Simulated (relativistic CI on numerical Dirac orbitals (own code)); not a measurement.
What each ingredient does to the levels of Fm IX

Base calculation: Dirac-Coulomb-Breit CI, separate exchange-only KLI orbitals for each configuration, QED by a radiative potential, unscaled Slater integrals.

Configuration list (outside the closed core [Xe] 4f14 5d10): 5f⁶6s²6p⁶, 5f⁸6s²6p⁴, 5f⁵6s²6p⁶6d, 5f⁸6p⁶, 5f⁷6s6p⁶, 5f⁵6s²6p⁶7s, 5f⁴6s²6p⁶7s², 5f⁵6s²6p⁶7d. Levels of other configurations are missing.

The lowest level and the first level of each name with at least 55 % of one term (blank where a level has no safe partner in the second run):

```
         Level  Base (cm⁻¹)  Shift (cm⁻¹)
 5f⁶6s²6p⁶ ⁵D0          0.0           0.0
 5f⁶6s²6p⁶ ⁷F2      15546.3         -72.9
 5f⁶6s²6p⁶ ⁷F3      20847.1         -55.3
 5f⁶6s²6p⁶ ⁷F4      24975.1         -14.1
 5f⁶6s²6p⁶ ⁷F5      27935.7         +37.2
 5f⁸6s²6p⁴ ⁹G8      28969.0      +13602.6
 5f⁶6s²6p⁶ ⁵D2      46225.2         -53.9
 5f⁶6s²6p⁶ ⁵L9      56834.8        -115.4
5f⁸6s²6p⁴ ⁷M12      63428.8      +13509.3
```

At this charge configurations can still be misplaced by up to about 7 % of their energy. Terms inside the open d or f shell come out 10 to 20 % too wide with unscaled integrals. Levels and lines within the n = 5 or 6 shells can be off by up to 10 % or somewhat more, and those that change n by about 2 %, since core polarisation is missing. Levels that differ in their count of f electrons can be misplaced by several ten thousand cm⁻¹, since the correlation energy of f electrons is missing or only estimated; rates across such gaps can be off by orders of magnitude.

Question: One thing was changed in a second run, which moved the levels as shown. Which?
A. configuration mixing switched off
B. Breit term removed
C. one mean potential for all configurations
D. QED terms removed
E. valence Slater integrals scaled by 0.9

Answer: C. One mean potential for all configurations. One potential for all configurations removes the relaxation of the orbitals, which moves whole configurations and changes the integrals a little.

LS names give the leading component of a level, which can be under half, so a name can repeat, a term be missing and a line seem to break the LS rules.

Two timed runs behind this took 27 s of wall time each, on one thread (processor not recorded).
